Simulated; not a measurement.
Values are calculated unless marked as measured or tabulated.
Xe+, 53 electrons, occupied as [Kr] 4d10 5s2 5p5 (the NIST ground configuration).

Code: a radial shooting solver on a logarithmic mesh with Libxc functionals. Model: Dirac Kohn-Sham, BP86, spin-unpolarised, spherical densities, finite nucleus; open shells fill j = l - 1/2 first; Fermi nuclear charge, rms radius 4.7859 fm.

Energy parts (hartree):
| part | energy |
|---|---|
| total | -7450.81405 |
| kinetic | 7915.22144 |
| electron-nucleus | -18096.52344 |
| Hartree | 2918.65116 |
| exchange-correlation | -188.16321 |

Orbitals (lengths in bohr, moments of r in powers of bohr):
1s1/2: occ. 2; eigenvalue (hartree) -1262.718; <r^4> 2.434e-06
2s1/2: occ. 2; eigenvalue (hartree) -196.7600; <r^4> 0.0004111
2p1/2: occ. 2; eigenvalue (hartree) -184.8919; <r^4> 0.0002616
2p3/2: occ. 4; eigenvalue (hartree) -172.9568; <r^4> 0.0003163
3s1/2: occ. 2; eigenvalue (hartree) -40.54256; <r^4> 0.01748
3p1/2: occ. 2; eigenvalue (hartree) -35.60721; <r^4> 0.01659
3p3/2: occ. 4; eigenvalue (hartree) -33.34065; <r^4> 0.01919
3d3/2: occ. 4; eigenvalue (hartree) -24.65190; <r^4> 0.01543
3d5/2: occ. 6; eigenvalue (hartree) -24.17295; <r^4> 0.01615
4s1/2: occ. 2; eigenvalue (hartree) -7.61695; <r^4> 0.4942
4p1/2: occ. 2; eigenvalue (hartree) -5.86961; <r^4> 0.6086
4p3/2: occ. 4; eigenvalue (hartree) -5.41716; <r^4> 0.7051
4d3/2: occ. 4; eigenvalue (hartree) -2.59112; <r^4> 1.322
4d5/2: occ. 6; eigenvalue (hartree) -2.51805; <r^4> 1.391
5s1/2: occ. 2; eigenvalue (hartree) -1.07005; <r^4> 21.26
5p1/2: occ. 2; eigenvalue (hartree) -0.66225; <r^4> 41.57
5p3/2: occ. 3; eigenvalue (hartree) -0.61131; <r^4> 49.39

The highest occupied level is 5p3/2 at -16.635 eV. Summed over all electrons, <r^2> = 50.60 bohr^2, which gives a Langevin (diamagnetic) susceptibility term of -40.1 x 10^-6 cm^3/mol. For comparison, the ionisation energy in NIST's Atomic Spectra Database is 20.975 eV (semi-empirical). In exact Kohn-Sham theory the highest level is minus the ionisation energy, but local and semilocal functionals leave it too shallow, through self-interaction and a potential that decays too fast; potentials with the right tail come closer.

Run on one thread of a shared host, so times are rough (Arm Neoverse N1): 0.16 s of CPU time, 0.16 s wall, 14 iterations on 2314 mesh points.

Beside tabulated values, note that spin-unpolarised runs miss the spin-polarisation part of the exchange energy of open shells.
